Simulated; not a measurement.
Results of a calculation; reference values are marked as such.
All-electron atom: Ts in [Rn] 5f14 6d9 7s2 7p5 7d1 (a chosen configuration; the ground configuration is not known). Code: a radial shooting solver on a logarithmic mesh with Libxc functionals. Model: scalar-relativistic Kohn-Sham, LDA (Slater exchange, Perdew-Zunger correlation), spin-polarised, spherical densities, finite nucleus; open shells are filled with parallel spins first (spin-orbit coupling, left out, can overturn this in heavy ions); Fermi nuclear charge, rms radius 6.13 fm (estimated from 0.836 A^(1/3) + 0.57 fm).

Unscreened Slater integrals over Kohn-Sham orbitals (eV). They are taken over the spin-up orbitals.

F0(7d,7d): 3.6697
F2(7d,7d): 1.7820
F4(7d,7d): 1.1296
F0(7d,7p): 4.8336
F2(7d,7p): 1.5373
G1(7d,7p): 1.1949
G3(7d,7p): 0.74442
F0(7d,7s): 4.9580
G2(7d,7s): 0.21748
F0(7d,6d): 5.0182
F2(7d,6d): 0.63186
F4(7d,6d): 0.21383
G0(7d,6d): 0.083140
G2(7d,6d): 0.10966
G4(7d,6d): 0.092717
F0(7p,7p): 9.3783
F2(7p,7p): 5.1260
F0(7p,7s): 10.752
G1(7p,7s): 5.2257
F0(7p,6d): 11.399
F2(7p,6d): 4.0267
G1(7p,6d): 1.5636
G3(7p,6d): 1.3282
F0(7s,7s): 13.462
F0(7s,6d): 15.143
G2(7s,6d): 4.9580
F0(6d,6d): 18.466
F2(6d,6d): 9.9880
F4(6d,6d): 6.8070

Derived for the open shells (J is the average intra-shell exchange parameter used in DFT+U). 6d: Racah B = F2/49 - 5 F4/441 = 0.1267 eV, C = 35 F4/441 = 0.5402 eV, C/B = 4.27, F4/F2 = 0.682, J = (F2 + F4)/14 = 1.200 eV. 7p: J = F2/5 = 1.025 eV. 7d: Racah B = F2/49 - 5 F4/441 = 0.02356 eV, C = 35 F4/441 = 0.08965 eV, C/B = 3.80, F4/F2 = 0.634, J = (F2 + F4)/14 = 0.2080 eV.

The calculation behind this took 0.39 s of wall time on one thread (processor not recorded).
